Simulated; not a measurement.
Spin states of OsC, started linear. Each multiplicity (1, 7) was relaxed separately, from its own PBE0/def2-TZVP with def2 ECPs geometry; that of the singlet:

```xyz
2

Os    -0.0076     0.0223    -0.8142
C      0.0076    -0.0223     0.8142
```

Charge 0. Energies are electronic, without zero-point terms. Runs at multiplicity 3, 5 are not shown (unconverged, doubtful or too high), so this orders the listed states alone. The multiplicity alone is fixed; the spatial state is the one that the search reached.

Results with frozen-core CCSD(T)/def2-TZVP with def2 ECPs (restricted for the singlet, unrestricted otherwise):

```csv
state,ΔE (kcal/mol),<S²> of the reference,point group,bonding,Hessian
singlet,0.0,0.00,C∞v,same bonds,minimum
septet,70.0,12.06,C∞v,same bonds,minimum
```

- singlet: Bonds (Å): Os1–C2 1.701.
- septet: Bond lengths (Å): Os1–C2 1.838.

Frozen orbitals beyond the core potentials: 1. Spin–orbit coupling is left out, which matters for heavy atoms.
singlet: The log notes that the restricted HF determinant, a minimum among restricted ones, is lowered by spin polarisation, as is common in HF with low-lying triplets, stretched bonds or diradicals.
singlet: A triplet lies lower and the symmetry allows degenerate orbitals, so this restricted singlet may rest on one determinant of a state that needs two.
